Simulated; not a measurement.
Species: Ta1.25+. Configuration: [Xe] 4f14 6s(up 0.5, down 0.5) 5d(up 2.75, down 0) (fractional occupations, a model configuration).

All-electron calculation, scalar-relativistic Kohn-Sham, LDA (Slater exchange, Perdew-Wang correlation), spin-polarised, spherical densities, point nucleus. Program: a radial shooting solver on a logarithmic mesh with Libxc functionals.

Energy parts (eV):
part                       energy
total                  -424360.36
kinetic                 466218.07
electron-nucleus      -1047653.96
Hartree                 165393.08
exchange-correlation     -8317.54

Orbitals (lengths in bohr, moments of r in powers of bohr; r(max) is where P^2 peaks; r(90%) holds 90 % of the orbital's charge):
| orbital | occ. | eigenvalue (eV) | <r^2> | r(max) | <r^4> | r(90%) |
|---|---|---|---|---|---|---|
| 1s down | 1 | -67324.56 | 0.0004791 | 0.01168 | 6.214e-07 | 0.0340 |
| 1s up | 1 | -67324.56 | 0.0004791 | 0.01168 | 6.214e-07 | 0.0340 |
| 2s up | 1 | -11576.38 | 0.007382 | 0.06690 | 0.00009399 | 0.122 |
| 2s down | 1 | -11576.28 | 0.007382 | 0.06689 | 0.00009399 | 0.122 |
| 2p up | 3 | -10149.69 | 0.006087 | 0.05478 | 0.00007333 | 0.115 |
| 2p down | 3 | -10149.61 | 0.006087 | 0.05478 | 0.00007333 | 0.115 |
| 3s up | 1 | -2658.971 | 0.04803 | 0.1888 | 0.003474 | 0.301 |
| 3s down | 1 | -2658.936 | 0.04803 | 0.1888 | 0.003474 | 0.301 |
| 3p up | 3 | -2234.715 | 0.04872 | 0.1866 | 0.003722 | 0.307 |
| 3p down | 3 | -2234.678 | 0.04871 | 0.1866 | 0.003722 | 0.307 |
| 3d up | 5 | -1738.887 | 0.04041 | 0.1519 | 0.002879 | 0.288 |
| 3d down | 5 | -1738.822 | 0.04041 | 0.1519 | 0.002879 | 0.288 |
| 4s up | 1 | -549.2835 | 0.2379 | 0.4289 | 0.08229 | 0.659 |
| 4s down | 1 | -549.1979 | 0.2379 | 0.4289 | 0.08227 | 0.659 |
| 4p up | 3 | -410.0529 | 0.2710 | 0.4497 | 0.1098 | 0.710 |
| 4p down | 3 | -409.9661 | 0.2710 | 0.4497 | 0.1097 | 0.710 |
| 4d up | 5 | -231.8573 | 0.3178 | 0.4614 | 0.1639 | 0.786 |
| 4d down | 5 | -231.7464 | 0.3176 | 0.4614 | 0.1635 | 0.785 |
| 5s up | 1 | -83.4601 | 1.364 | 0.9885 | 2.758 | 1.59 |
| 5s down | 1 | -82.4762 | 1.352 | 0.9860 | 2.706 | 1.58 |
| 5p up | 3 | -49.9394 | 1.904 | 1.125 | 5.628 | 1.90 |
| 5p down | 3 | -48.6411 | 1.882 | 1.121 | 5.508 | 1.89 |
| 4f up | 7 | -34.8565 | 0.5242 | 0.4405 | 0.6979 | 1.08 |
| 4f down | 7 | -34.5920 | 0.5157 | 0.4403 | 0.6654 | 1.07 |
| 6s up | 0.5 | -14.2860 | 9.740 | 2.599 | 141.1 | 4.26 |
| 5d up | 2.75 | -13.6932 | 4.896 | 1.568 | 44.22 | 3.19 |
| 6s down | 0.5 | -13.0941 | 10.41 | 2.653 | 163.3 | 4.42 |
| 5d down | 0 | -12.1009 | 5.161 | 1.557 | 51.30 | 3.30 |

The highest occupied level is 6s down at -13.094 eV. The density falls to 0.001 e/bohr^3 at r = 4.27 bohr.

Run time: the calculation behind this took 0.44 s of wall time on one thread (processor not recorded).
